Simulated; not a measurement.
The lead ion Pb4+, configuration [Kr] 4d10 4f14 5s2 5p5.75 5d10 5f0.25 (fractional occupations, a model configuration). All-electron calculation, Dirac Kohn-Sham, LDA (Slater exchange, VWN5 correlation), spin-unpolarised, spherical densities, finite nucleus; open shells fill j = l - 1/2 first; Fermi nuclear charge, rms radius 5.5012 fm. Program: a radial shooting solver on a logarithmic mesh with Libxc functionals.

Unscreened Slater integrals over Kohn-Sham orbitals (hartree). Large and small components are both included. Empty in this configuration: 5f7/2.

\begin{tabular}{lr}
integral & value \\ \hline
F0(5f5/2,5f5/2) & 0.31662 \\
F2(5f5/2,5f5/2) & 0.16012 \\
F4(5f5/2,5f5/2) & 0.10310 \\
F0(5f5/2,5d5/2) & 0.40261 \\
F2(5f5/2,5d5/2) & 0.13843 \\
F4(5f5/2,5d5/2) & 0.076137 \\
G1(5f5/2,5d5/2) & 0.12797 \\
G3(5f5/2,5d5/2) & 0.076445 \\
G5(5f5/2,5d5/2) & 0.053430 \\
F0(5f5/2,5d3/2) & 0.40412 \\
F2(5f5/2,5d3/2) & 0.13456 \\
G1(5f5/2,5d3/2) & 0.12063 \\
G3(5f5/2,5d3/2) & 0.072100 \\
F0(5f5/2,5p3/2) & 0.41238 \\
F2(5f5/2,5p3/2) & 0.10862 \\
G2(5f5/2,5p3/2) & 0.054403 \\
G4(5f5/2,5p3/2) & 0.036338 \\
F0(5f5/2,5f7/2) & 0.31536 \\
F2(5f5/2,5f7/2) & 0.15968 \\
F4(5f5/2,5f7/2) & 0.10286 \\
G2(5f5/2,5f7/2) & 0.15965 \\
G4(5f5/2,5f7/2) & 0.10284 \\
G6(5f5/2,5f7/2) & 0.074819 \\
F0(5d5/2,5d5/2) & 0.71073 \\
F2(5d5/2,5d5/2) & 0.37374 \\
F4(5d5/2,5d5/2) & 0.25031 \\
F0(5d5/2,5d3/2) & 0.72156 \\
F2(5d5/2,5d3/2) & 0.37903 \\
G2(5d5/2,5d3/2) & 0.37840 \\
G4(5d5/2,5d3/2) & 0.25353 \\
F0(5d5/2,5p3/2) & 0.78709 \\
F2(5d5/2,5p3/2) & 0.40167 \\
G1(5d5/2,5p3/2) & 0.49461 \\
G3(5d5/2,5p3/2) & 0.30812 \\
F0(5d5/2,5f7/2) & 0.39941 \\
F2(5d5/2,5f7/2) & 0.13590 \\
F4(5d5/2,5f7/2) & 0.074341 \\
G1(5d5/2,5f7/2) & 0.12402 \\
G3(5d5/2,5f7/2) & 0.074135 \\
G5(5d5/2,5f7/2) & 0.051837 \\
F0(5d3/2,5d3/2) & 0.73302 \\
F2(5d3/2,5d3/2) & 0.38530 \\
F0(5d3/2,5p3/2) & 0.80268 \\
F2(5d3/2,5p3/2) & 0.41418 \\
G1(5d3/2,5p3/2) & 0.51718 \\
G3(5d3/2,5p3/2) & 0.32229 \\
F0(5d3/2,5f7/2) & 0.40086 \\
F2(5d3/2,5f7/2) & 0.13202 \\
G3(5d3/2,5f7/2) & 0.069771 \\
G5(5d3/2,5f7/2) & 0.048817 \\
F0(5p3/2,5p3/2) & 0.90014 \\
F2(5p3/2,5p3/2) & 0.48514 \\
F0(5p3/2,5f7/2) & 0.40880 \\
F2(5p3/2,5f7/2) & 0.10609 \\
G2(5p3/2,5f7/2) & 0.051932 \\
G4(5p3/2,5f7/2) & 0.034717 \\
F0(5f7/2,5f7/2) & 0.31412 \\
F2(5f7/2,5f7/2) & 0.15926 \\
F4(5f7/2,5f7/2) & 0.10264 \\
F6(5f7/2,5f7/2) & 0.074689 \\
\end{tabular}

Run time: the run behind this took 0.18 s of wall time on one thread (processor not recorded).
